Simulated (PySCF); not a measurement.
**At: excitation energy**

At [Xe] 4f14 5d10 6s2 6p5 (2P) → At [Xe] 4f14 5d10 6s1 6p5 6d1 (high-spin determinant), as a difference of total energies. Computed with PySCF 2.14 in aug-cc-pVQZ-PP with ECP60MDF (7s7p5d3f2g, 92 functions), with scalar relativity through the core potential. Correlated levels: valence: 5s2 5p6 5d10 frozen. The calculations carry no spin-orbit coupling.

| method | excitation energy (eV) |
| --- | --- |
| UHF | 21.633 |
| LDA | 21.397 |
| PBE | 20.990 |
| PBE0 | 21.372 |
| r2SCAN | 21.338 |
| B3LYP | 21.375 |
| TPSS | 21.106 |
| BP86 | 21.045 |
| r2SCANh | 21.449 |
| MP2 (valence) | 20.972 |
| SCS-MP2 (valence) | 20.905 |

Problem. How much does correlation contribute at MP2 (valence)?

Solution. 20.972 − (21.633) = -0.661 eV, measured against UHF.

The upper state lies above the first ionisation limit, where it may autoionise and the basis confines it.

The promoted electron is Rydberg-like, and one or two diffuse shells describe it only roughly, which tends to raise the upper state.

One determinant can mix LS terms or lose the atom's symmetry, so its energy needn't be that of a pure term.
